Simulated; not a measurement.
Start from `IB1BC1` and change one atom or group to get `NB1BC1`.

PBE0-D4/def2-TZVP geometries, multiplicity 1. Each molecule was computed in one conformer, which needn't be the lowest.

Elements past krypton have def2 core potentials.

```
                                                                                  property  `IB1BC1`
ideal-gas entropy at 298 K and 1 bar (rigid rotor, harmonic PBE0-D4/def2-TZVP) / J/(mol·K)       312
                                          size of the dipole moment (B3LYP/def2-TZVPP) / D      2.91
                                                         HOMO energy (PBE/def2-TZVPP) / eV     -5.74
                                                     LUMO energy (ωB97M-V/def2-TZVPP) / eV      0.99
                                                         LUMO energy (PBE/def2-TZVPP) / eV     -1.99
                                                     HOMO energy (ωB97M-V/def2-TZVPP) / eV     -8.98
```

Task: What does the change do to each property? (Best estimate.)

Result: The calculation gave: 
```tsv
property	`NB1BC1`	shift
ideal-gas entropy at 298 K and 1 bar (rigid rotor, harmonic PBE0-D4/def2-TZVP) / J/(mol·K)	285	-27
size of the dipole moment (B3LYP/def2-TZVPP) / D	2.97	0.06
HOMO energy (PBE/def2-TZVPP) / eV	-5.54	0.20
LUMO energy (ωB97M-V/def2-TZVPP) / eV	1.16	0.17
LUMO energy (PBE/def2-TZVPP) / eV	-1.83	0.16
HOMO energy (ωB97M-V/def2-TZVPP) / eV	-8.93	0.05
```

The zero-point energy changes by 70.0 kJ/mol with +6 modes. Dipoles are sizes alone; their direction can turn.

B3LYP here is the variant with VWN-RPA as its local correlation; programs differ in this.

Spin–orbit coupling is left out; it splits and shifts lone-pair levels of the heavy atoms by tenths of an eV.

Positive LUMOs are unbound, so they and the gaps depend on the basis.

Wall-clock times of runs on species here (7 to 9 atoms): PBE0-D4/def2-TZVPP single point (2 runs), 2.2 to 2.7 s each; B97M-V/def2-TZVPP single point (2 runs), 9 to 9.5 s each; wB97M-V/def2-TZVPP single point (2 runs), 9.5 to 10 s each; PBE0-D4/def2-TZVP relaxation (2 runs), 20 to 22 s each; PBE0-D4/def2-TZVP vibrational analysis (2 runs), 86 to 94 s each. They ran on 2 threads of Arm Neoverse V1 or Arm Neoverse V2. The hosts were shared, so the times are rough. The program was a development build.
